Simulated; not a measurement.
Species: Li III. Configuration: 2s1 (not the ground configuration).

Calculated with a radial shooting solver on a logarithmic mesh with Libxc functionals: scalar-relativistic Kohn-Sham, PBE, spin-unpolarised, spherical densities, point nucleus; without spin polarisation the odd electron is poorly described.

Energy parts (hartree):
total: -1.11693
kinetic: 1.10646
electron-nucleus: -2.23197
Hartree: 0.22633
exchange-correlation: -0.21774

Orbitals (lengths in bohr, moments of r in powers of bohr):
orbital	occ.	eigenvalue (hartree)	<r^4>
2s	1	-0.95124	35.18

The highest occupied level is 2s at -25.885 eV. The density falls to 0.001 e/bohr^3 at r = 3.21 bohr. Summed over all electrons, <r^2> = 4.632 bohr^2, which gives a Langevin (diamagnetic) susceptibility term of -3.67 x 10^-6 cm^3/mol.

Run time: the run behind this took 0.04 s of wall time on one thread (processor not recorded).
